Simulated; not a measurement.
Reactions of CH₇BO₃Si, SMILES `BO[Si](C)(O)O`.

Computed with an electronic-structure code on PBE0-D4/def2-TZVP structures; ΔE is electronic, products minus reactants. CBS: MP2 limit from def2 TZ/QZ plus the TZ coupled-cluster correction, frozen cores. This one scheme is used for every species. Functionals use def2-TZVPP. For Se outer-core shells are correlated without core-valence functions, which leaves a few kJ/mol of doubt a bond. Scalar relativity is left out up to krypton. Each species was taken in one conformer, which may not be the lowest.

```csv
reaction,r2SCAN-D4 (kcal/mol),MP2/CBS(def2) (kcal/mol)
`BO[Si](C)(O)O` + `BC[SiH3]` → `BC(B)[SiH3]` + `C[Si](O)(O)O`,23.6,23.1
`BO[Si](C)(O)O` → `C[SiH2]OB(O)O`,-9.9,-7.2
`BO[Si](C)(O)O` + CH₄ → `C[Si](C)(O)O` + `BO`,28.1,28.1
`BO[Si](C)(O)O` + `CN[SiH2]F` → `BN(C)[SiH2]F` + `C[Si](O)(O)O`,-0.1,-0.9
`BO[Si](C)(O)O` + `C[SiH](O)O[SiH3]` → `C[SiH](O)O[Si](C)(O)O` + `BO[SiH3]`,0.0,-0.1
`BO[Si](C)(O)O` + H₂O → `C[Si](O)(O)O` + `BO`,-2.3,-1.0
`BO[Si](C)(O)O` + `CC[SeH]` → `B[Se]CC` + `C[Si](O)(O)O`,7.8,7.0
`BO[Si](C)(O)O` + H–F → `C[Si](O)(O)F` + `BO`,-14.1,-11.9
`BO[Si](C)(O)O` → `COB(O)O[SiH3]`,18.4,22.8
```

(1) Give the CCSD(T)/CBS values in the same order. (Estimate.)

Largest T1 diagnostic: 0.014, for `BO`.

Results:

(1) Computed: 23.9, -8.2, 28.0, -0.5, -0.2, -1.0, 7.9, -12.3, 20.1 kcal/mol.

Wall times of runs on species here: PBE0-D4/def2-TZVP vibrational analysis (12 runs), 0.8 s to 3.2 min each. They ran on 2 to 4 threads of various AMD EPYC and Arm Neoverse processors (where recorded), plus one NVIDIA H100 GPU for one of the runs. Some shared hosts and GPUs; development build.
